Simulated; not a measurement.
The numbers below are computed, except where a source is named.
Ac+, 88 electrons, occupied as [Rn] 6d2 (not the ground configuration).

Code: a radial shooting solver on a logarithmic mesh with Libxc functionals. Model: scalar-relativistic Kohn-Sham, BLYP, spin-polarised, spherical densities, finite nucleus; open shells are filled with parallel spins first (spin-orbit coupling, left out, can overturn this in heavy ions); Fermi nuclear charge, rms radius 5.6697 fm.

Energy parts (hartree):
part                       energy
total                 -25692.4101
kinetic                29792.5167
electron-nucleus      -64658.8658
Hartree                 9619.6738
exchange-correlation    -445.7347

Orbitals (lengths in bohr, moments of r in powers of bohr):
| orbital | occ. | eigenvalue (hartree) | <r^4> |
|---|---|---|---|
| 1s down | 1 | -3932.293 | 2.334e-07 |
| 1s up | 1 | -3932.293 | 2.334e-07 |
| 2s up | 1 | -726.1615 | 0.00003247 |
| 2s down | 1 | -726.1607 | 0.00003247 |
| 2p up | 3 | -610.2295 | 0.00002863 |
| 2p down | 3 | -610.2289 | 0.00002863 |
| 3s up | 1 | -181.2040 | 0.001149 |
| 3s down | 1 | -181.2037 | 0.001149 |
| 3p up | 3 | -148.7191 | 0.001339 |
| 3p down | 3 | -148.7187 | 0.001339 |
| 3d up | 5 | -118.9894 | 0.001031 |
| 3d down | 5 | -118.9888 | 0.001031 |
| 4s up | 1 | -45.13043 | 0.02374 |
| 4s down | 1 | -45.12975 | 0.02374 |
| 4p up | 3 | -34.49972 | 0.03254 |
| 4p down | 3 | -34.49909 | 0.03254 |
| 4d up | 5 | -23.28123 | 0.04158 |
| 4d down | 5 | -23.28047 | 0.04158 |
| 4f up | 7 | -11.21080 | 0.05187 |
| 4f down | 7 | -11.20997 | 0.05186 |
| 5s up | 1 | -9.80517 | 0.4572 |
| 5s down | 1 | -9.80262 | 0.4573 |
| 5p up | 3 | -6.59437 | 0.7582 |
| 5p down | 3 | -6.59201 | 0.7583 |
| 5d up | 5 | -3.10270 | 1.691 |
| 5d down | 5 | -3.10061 | 1.686 |
| 6s up | 1 | -1.65499 | 11.97 |
| 6s down | 1 | -1.64424 | 11.70 |
| 6p up | 3 | -0.91116 | 29.75 |
| 6p down | 3 | -0.89047 | 28.95 |
| 6d up | 2 | -0.25533 | 264.9 |
| 6d down | 0 | -0.22664 | 298.0 |

The highest occupied level is 6d up at -6.948 eV. The density falls to 0.001 e/bohr^3 at r = 4.69 bohr. The electron density at the nucleus is 5.312e+06 e/bohr^3 (large components only). The spin density at the nucleus is -12.86 e/bohr^3 (1s -0.01, 2s -0.42, 3s -0.01, 4s 0.35, 5s -0.18, 6s -12.58). Summed over all electrons, <r^2> = 78.80 bohr^2, which gives a Langevin (diamagnetic) susceptibility term of -62.4 x 10^-6 cm^3/mol.

Cost: the run behind this needed 0.34 s of wall time on one thread of Arm Neoverse V1. The host was shared with other jobs.
